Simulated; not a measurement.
Job for the program: U-r2SCAN/cc-pVTZ on GaH5O (SMILES O.[GaH3]), a point of a bond scan (R = 2.125 Å).

Input:
```yaml
crystal:
  periodic: [false, false, false]
  atoms:
    - {symbol: Ga, position_ang: [-0.45035278, 0.23176608, -0.07145604]}
    - {symbol: H, position_ang: [-0.72579043, 0.87593100, 1.93508451]}
    - {symbol: H, position_ang: [0.14123042, 1.26273649, -1.11585189]}
    - {symbol: H, position_ang: [-1.22397120, -1.02507863, -0.61947991]}
    - {symbol: O, position_ang: [1.46732448, -0.83528233, 0.30113237]}
    - {symbol: H, position_ang: [2.14119753, -0.23298389, 0.63996426]}
    - {symbol: H, position_ang: [1.81826432, -1.21608917, -0.51342440]}
basis:
  gaussian:
    orbitals: cc-pVTZ
hamiltonian:
  xc: {name: r2SCAN}
magnetization: {spin_polarized: true, initial_magnetization: 0}
```

The head of its log:

```
WARN dft: RAYON_NUM_THREADS=1 ignored (pool sized by the plan → 1); use --threads N
Functional definition: r2SCAN
integrals: 0.05 GiB planned
830 factors; their error is unknown
mean field: 0.54 GiB planned
mean field evaluation 1: about -54501.2229 eV, gradient 3.8e1 eV
mean field evaluation 2: about -54492.2678 eV, gradient 6.3e1 eV
```

Problem. What total energy does the run end on?

Solution. -2003.0451 hartree.
